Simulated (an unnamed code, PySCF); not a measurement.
Ligands exchanged one at a time, B CH3-H. All species are isolated molecules in the gas phase. Strings in code marks are SMILES.

Quantity: redistribution energy (mixed species minus the weighted end members), in kJ/mol.

Level 1: frozen-core MP2/cc-pVTZ // PBE-D3(BJ)/def2-TZVP (unnamed code)
Level 2: PBE/6-31G* // PBE-D3(BJ)/def2-TZVP (PySCF)
Level 3: frozen-core MP2/6-31G* // PBE-D3(BJ)/def2-TZVP (PySCF)
Level 4: HF/6-31G* // PBE-D3(BJ)/def2-TZVP (PySCF)

```
species                            level 1  level 2  level 3  level 4
---------------------------------  -------  -------  -------  -------
2 of 3 CH3 replaced by H: `BC`       -0.01    -5.17     0.70    -1.09
1 of 3 CH3 replaced by H: `B(C)C`    -0.78    -6.16    -0.11    -2.32
```
